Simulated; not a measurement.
Values are calculated unless marked as measured or tabulated.
Species: Lr III. Configuration: [Rn] 5f14 7s1 (the NIST ground configuration). Code: a radial shooting solver on a logarithmic mesh with Libxc functionals. Model: scalar-relativistic Kohn-Sham, Slater X-alpha with alpha = 0.667, spin-polarised, spherical densities, point nucleus; open shells are filled with parallel spins first (spin-orbit coupling, left out, can overturn this in heavy ions).

Normalised radial functions P(r) = r R(r), r in bohr:

r	5f up	7s down
0.001706	0.0000	0.0475
0.00233	0.0000	0.0530
0.003183	0.0000	0.0567
0.004349	0.0000	0.0568
0.005942	0.0000	0.0509
0.008182	0.0001	0.0356
0.01118	0.0004	0.0097
0.01527	0.0013	-0.0257
0.02086	0.0038	-0.0625
0.0285	0.0106	-0.0831
0.03894	0.0281	-0.0639
0.05362	0.0703	0.0077
0.07326	0.1550	0.0930
0.1001	0.2980	0.1073
0.1367	0.4768	-0.0070
0.1868	0.5877	-0.1467
0.2552	0.4611	-0.0962
0.3514	-0.0087	0.1435
0.4801	-0.6288	0.2001
0.6559	-1.0421	-0.0900
0.896	-1.0442	-0.3433
1.224	-0.7662	-0.1740
1.686	-0.4363	0.3066
2.303	-0.2023	0.6525
3.146	-0.0725	0.6285
4.298	-0.0179	0.3590
5.872	-0.0026	0.1196
8.022	-0.0002	0.0205

5f up: eigenvalue -26.796 eV, 1 radial node at r = 0.350 bohr, <r> = 0.992 bohr, 90 % of the charge inside 1.58 bohr. 7s down (empty): eigenvalue -16.515 eV, 6 radial nodes at r = 0.0123, 0.0522, 0.135, 0.293, 0.607, 1.39 bohr, <r> = 2.96 bohr, 90 % of the charge inside 4.25 bohr.

Run time: the run behind this took 0.66 s of wall time on one thread (processor not recorded).
